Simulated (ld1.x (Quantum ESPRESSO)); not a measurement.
## Building the TM potential for Po (Z = 84) (PBE, fully relativistic).

ld1.x (Quantum ESPRESSO) 7.5 input, shortened:

```
&input
   title='Po', zed=84., rel=2, dft='PBE', iswitch=3,
   config='[Xe] 4f14 5d10 6s1.75 6p4.25 6d-2', rel_dist='average'
 /
 &inputp
   pseudotype=2, tm=.true., lloc=1,
   nlcc=.false.
 /
3
6S  1  0   1.75   0.00  1.85  1.85  0.0
6D  3  2  -2.00   0.25  2.35  2.35  0.0
6P  2  1   4.25   0.00  2.50  2.50  0.0
 &test
   configts(1)='6s1.75 6p4.25'
 /
```

Open shells are filled in proportion to 2j + 1 (rel_dist='average').

Q: Estimate the cutoffs (Ry, on a coarse ladder) from which the occupation-weighted sum of valence levels, in a spherical-Bessel basis at the reference potential, stays within 10 and 1 mRy of its value at 400 Ry.

A: 30 Ry and 45 Ry.

Q: What does a ghost test show?

A: Ghost states, extra bound levels that the all-electron valence spectrum of the same l lacks: d3/2 at -376.2 eV, d5/2 at -166.0 eV. A true bound ghost makes a file unfit for plane-wave use.

Q: Which valence shell sets the plane-wave cutoff?

A: 6s: its level needs 35 Ry to come within 1 mRy, against 15 Ry for 6p.

Q: Tests: 6s2 6p4; 6s2 6p3; 6s2 6p2; 6s1 6p5; 6s2 6p1; 6s2 6p0; 6s1 6p4. Which has the largest error in its energy relative to the reference configuration, and how large is it?

A: 6s2 6p0, with +672 meV (all-electron minus pseudo) on +84.45 eV.

Run time: the calculation behind this needed 2.2 s of wall time on one thread (processor not recorded).
